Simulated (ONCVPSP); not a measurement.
# Plane-wave convergence, ONCV potential for plutonium

ONCVPSP 4.0.1 input, shortened (lines: element, Z, core and valence counts, functional; n l f; lmax; l rc ep ncon nbas qcut; lloc lpopt rc5 dvloc0; l nproj debl; icmod fcfact rcfact), BLYP, scalar-relativistic:

```
  Pu 94.00   13    5  -106131      upf
    1    0    2.00
    2    0    2.00
    2    1    6.00
    3    0    2.00
    3    1    6.00
    3    2   10.00
    4    0    2.00
    4    1    6.00
    4    2   10.00
    4    3   14.00
    5    0    2.00
    5    1    6.00
    5    2   10.00
    5    3    5.50
    6    0    2.00
    6    1    6.00
    6    2    0.50
    7    0    2.00
    3
    0    2.70    0.00    4    9    4.60
    1    2.80    0.00    4    7    3.90
    2    2.30    0.00    4    9    3.80
    3    1.65    0.00    4    8   10.20
    4    5    1.60    6.00
    0    2    2.70
    1    2    0.60
    2    2    0.80
    3    2    3.30
    0    0.00    0.00
```

In the p channel the program set the typed energies aside and used -0.857, 0.250 Ha.

**Question.** For each optimised wave give the share of its norm inside rc, the residual kinetic energy above qcut (Ha) and the cutoffs (Ha) for errors of 10, 1, 0.1 and 0.01 mHa per electron.

**Answer.**

```json
{"wave": "6s", "norm inside rc": "0.990", "residual KE": "8.4e-07", "10 mHa": "2.5", "1 mHa": "5.2", "0.1 mHa": "7.8", "0.01 mHa": "9.1"}
{"wave": "7s", "norm inside rc": "0.154", "residual KE": "4.5e-06", "10 mHa": "2.2", "1 mHa": "6.1", "0.1 mHa": "8.4", "0.01 mHa": "10.0"}
{"wave": "6p", "norm inside rc": "0.943", "residual KE": "2.5e-06", "10 mHa": "4.0", "1 mHa": "5.3", "0.1 mHa": "6.4", "0.01 mHa": "7.2"}
{"wave": "p projector 2", "norm inside rc": "0.065", "residual KE": "1.9e-05", "10 mHa": "3.1", "1 mHa": "4.4", "0.1 mHa": "5.5", "0.01 mHa": "12.5"}
{"wave": "6d", "norm inside rc": "0.257", "residual KE": "3.9e-05", "10 mHa": "3.4", "1 mHa": "4.9", "0.1 mHa": "6.1", "0.01 mHa": "33.2"}
{"wave": "d projector 2", "norm inside rc": "0.230", "residual KE": "9.9e-05", "10 mHa": "4.2", "1 mHa": "5.6", "0.1 mHa": "7.8", "0.01 mHa": "47.5"}
{"wave": "5f", "norm inside rc": "0.735", "residual KE": "4.6e-06", "10 mHa": "35.3", "1 mHa": "41.5", "0.1 mHa": "46.1", "0.01 mHa": "50.7"}
{"wave": "f projector 2", "norm inside rc": "0.128", "residual KE": "3.5e-05", "10 mHa": "37.1", "1 mHa": "44.1", "0.1 mHa": "49.5", "0.01 mHa": "78.6"}
```

The occupied waves need 42 Ha and 46 Ha for 1 and 0.1 mHa.

Timing: the ONCVPSP run behind this took 5.6 s of wall time on one thread (processor not recorded).
